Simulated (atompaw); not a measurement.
Logarithmic derivatives: curium, PAW (atompaw)

atompaw 4.2.0.5 input, output lines left out:

```
Cm 96
GGA-PBESOL scalarrelativistic loggrid 2001 logderivrange -6 5 276
7 7 6 5 0 0
7 1 0
6 2 1
5 3 7
0 0 0
c
c
c
c
c
v
v
c
c
c
c
v
v
c
c
c
v
c
v
3
2.80 2.10 2.75 1.50
n
n
y
1.8
n
y
0.1
n
bloechl sinc
bessel
```

The phase is arctan(r·u′/u) with u = r·R(r), unwrapped; energies in Ry, scanned from -6 to 5 Ry. A pole is an energy at which the radial function vanishes at the test radius. The pseudo phase is shifted by a multiple of π to meet the all-electron one at the reference energy, and phase errors are pseudo minus all-electron; the curves can meet again beyond the range given. Levels narrower than the energy grid can be missing from the lists of poles.

Q: For each channel, where are the poles, and over which energies does the pseudopotential scatter like the atom?

A:

```csv
channel,radius (bohr),reference energy (Ry),"poles, all-electron","poles, pseudo",unbroken range about the reference energy with phases within 0.05 rad,phase error 1 Ry above the reference energy (rad)
s,2.82,-0.34,"-4.07, 2.78","-4.07, 2.71",below 4.8,-0.002
p,2.82,-0.08,"-1.65, 4.89","-1.65, 4.82",the whole range,-0.000
d,2.82,-0.15,1.03,1.03,the whole range,-0.000
f,2.82,-0.50,"-0.41, 4.36","-0.41, 4.97",below 1.7,+0.000
```

Phases in the s channel:

```tsv
E (Ry)	all-electron	pseudo
-6.00	1.405	1.405
-5.76	1.399	1.399
-5.52	1.393	1.393
-5.28	1.385	1.385
-5.04	1.375	1.375
-4.80	1.361	1.361
-4.56	1.334	1.334
-4.32	1.237	1.237
-4.08	-1.548	-1.548
-3.84	-1.709	-1.709
-3.60	-1.744	-1.744
-3.36	-1.764	-1.764
-3.12	-1.780	-1.780
-2.88	-1.796	-1.796
-2.64	-1.813	-1.813
-2.40	-1.831	-1.831
-2.16	-1.852	-1.853
-1.92	-1.878	-1.878
-1.68	-1.909	-1.909
-1.44	-1.949	-1.949
-1.20	-2.002	-2.003
-0.96	-2.077	-2.078
-0.72	-2.189	-2.190
-0.48	-2.370	-2.370
-0.24	-2.682	-2.682
0.00	-3.179	-3.180
0.24	-3.712	-3.713
0.48	-4.071	-4.073
0.72	-4.279	-4.281
0.96	-4.405	-4.408
1.20	-4.489	-4.492
1.44	-4.548	-4.551
1.68	-4.592	-4.596
1.92	-4.627	-4.631
2.16	-4.656	-4.660
2.40	-4.680	-4.685
2.64	-4.701	-4.707
2.88	-4.720	-4.727
3.12	-4.737	-4.745
3.36	-4.754	-4.764
3.60	-4.770	-4.782
3.84	-4.786	-4.802
4.08	-4.803	-4.822
4.32	-4.821	-4.846
4.56	-4.840	-4.873
4.80	-4.862	-4.907
```

Time and hardware: the atompaw run behind this took 14 s on one thread (processor not recorded).
